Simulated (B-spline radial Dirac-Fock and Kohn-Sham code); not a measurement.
**Th⁴⁺: non-radiative channels of the 4s vacancy**

System: Th⁴⁺ in the configuration [Xe] 4f14 5d10 6s2 6p6, inside a Watson sphere of charge -4 and radius 2.2 Å (a model of the Madelung potential; inside it an electron's potential energy is raised by 26.2 eV).

The run's input, task.json:

```json
{"items": [{
  "Z": 90,
  "q": 4,
  "cfg": [[1, 0, 2], [2, 0, 2], [2, 1, 6], [3, 0, 2], [3, 1, 6], [3, 2, 10], [4, 0, 2], [4, 1, 6], [4, 2, 10], [4, 3, 14], [5, 0, 2], [5, 1, 6], [5, 2, 10], [6, 0, 2], [6, 1, 6]],
  "A": 232,
  "rrms": 5.7848,
  "watson": [-4, 2.2],
  "do": ["binding", "quiet", "decay"],
  "holes": ["K", "L1", "L2", "L3", "M1", "M2", "M3", "M4", "M5", "N1", "N2", "N3", "N4", "N5", "N6", "N7"]
}]}
```

Run with: `python xray_run.py task.json out`

Method: independent-particle radiative and Coulomb Auger rates from relativistic LDA hole-state orbitals, with Dirac-Fock energies. Computed with a radial finite-basis atomic code. Kinetic energies are configuration averages from the vacuum level; the two-hole energies are estimated from single-hole states.

```tsv
transition	kinetic energy (eV)	width (meV)	share (%)
N1-N3O1	18.52	845	6.0
N1-N2O4	23.63	1290	9.2
N1-N2O5	30.72	1990	14.1
N1-N3O2	81.78	1020	7.2
N1-N2P3	112.9	248	1.8
N1-N3O3	130.4	961	6.8
N1-N3O4	227.3	842	6.0
N1-N3O5	234.8	1060	7.5
N1-N4O1	273.2	324	2.3
N1-N5O1	310.9	453	3.2
N1-N6N7	596.6	319	2.3
N1-N7N7	606.9	277	2.0
N1-N6O1	647.3	382	2.7
N1-N7O1	656.6	495	3.5
N1-N6O3	759.0	233	1.7
N1-N7O3	768.3	243	1.7
```

Coster-Kronig rates are the weakest part of this model and often come out 1.5 to 2.5 times too large. The listed channels hold 78 % of the non-radiative rate. Summed by principal shells, of 14.1 eV in all: NNO 78.4 %, NNP 10.8 %, NNN 8.0 %, NOO 2.2 %, NOP 0.5 %.
